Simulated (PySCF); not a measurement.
Gas-phase reaction: InH + NH3 + 2 Cl2 → InCl3.NH3 + HCl

Method: PySCF energies plus ideal-gas RRHO corrections (1 bar). † marks an energy on the PBE0/def2-TZVP geometry and frequencies. MP2 and CCSD(T) freeze the core. All species are closed-shell singlets. B3LYP is the form with VWN-RPA correlation. In: scalar-relativistic def2 core potential, no spin-orbit coupling. Adducts (InCl3.NH3) have no counterpoise correction, and HF, PBE, BLYP, B3LYP and PBE0 lack dispersion. InH, InCl3.NH3: computed as isolated molecules; such fragments, hydroxides, amides, oligomers or adducts are transient or little studied in the gas. MP2 isn't extrapolated to the basis-set limit; its ΔH°(298 K) is -905.0 kJ in def2-SVP and -835.6 kJ in def2-TZVPP. CCSD(T) isn't extrapolated to the basis-set limit. The harmonic model lacks anharmonicity and excited electronic states, which grow with temperature; levels with a mode under 35 cm⁻¹ are left out. Soft modes under 120 cm⁻¹ make the harmonic entropy rough for InCl3.NH3.

```tsv
level	ΔE electronic, kJ	ΔH°(298 K), kJ	ΔS°(298 K), J/K	ΔG°(600 K), kJ
B3LYP/def2-TZVP†	-746	-727	-250	-578
CCSD(T)/def2-SVP†	-869	-849	-250	-701
MP2/def2-SVP†	-925	-905	-250	-757
MP2/def2-TZVPP†	-855	-836	-250	-687
PBE0/def2-QZVP†	-787	-768	-250	-619
ωB97X-V/def2-TZVP†	-826	-806	-250	-658
```
ΔH° is lowest at MP2/def2-SVP† and highest at B3LYP/def2-TZVP†. No reference value is set beside these.
